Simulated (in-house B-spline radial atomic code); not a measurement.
**Ionising Rf LXXV (Rf74+) with different functionals**

Computed with an all-electron radial atomic-structure program (B-spline basis): scalar-relativistic (spin-free X2C) Hamiltonian, Fermi nucleus of rms radius 5.95324 fm, spin-polarised at highest spin, spherical fractional occupations for the functionals. The ionisation energy is the difference of two self-consistent energies, [Ar] 3d10 4s2 → [Ar] 3d10 4s1, without Breit or QED terms; ε is the level of the shell that loses the electron (its least bound occupied spin orbital). There is no spin-orbit coupling in this Hamiltonian.

| method | rung | ΔSCF (eV) | -ε(4s) (eV) |
| --- | --- | --- | --- |
| HF fractional | Hartree-Fock | ? | ? |
| LDA PW92 | LDA | ? | ? |
| PW91 | GGA | 6496.1 | 6450.1 |
| BLYP | GGA | 6494.7 | 6449.9 |
| BP86 | GGA | 6494.2 | 6449.4 |
| HSE06 | range-separated hybrid | 6492.2 | 6457.7 |

**Question.** What does HF fractional give?

**Answer.** ΔSCF 6480.3 eV, and -ε(4s) = 6480.7 eV.

**Question.** What does LDA PW92 give?

**Answer.** ΔSCF 6493.0 eV, and -ε(4s) = 6448.5 eV.

**Question.** Among the functionals, which spreads more, the ΔSCF values or the orbital energies?

**Answer.** The orbital energies: ΔSCF values span about 3.9 eV and the orbital energies 9.2 eV.

**Question.** How do they compare with the NIST value?

**Answer.** NIST lists 6470 eV ± 90 (tabulated theory, ground level to ground level). Errors run from +10.3 to +26.1 eV; all lie within about twice that uncertainty, so the table can't rank the methods.

Timing: 6 timed runs behind this took 0.16 to 0.52 s of wall time each (median 0.17 s), on one thread (processor not recorded).
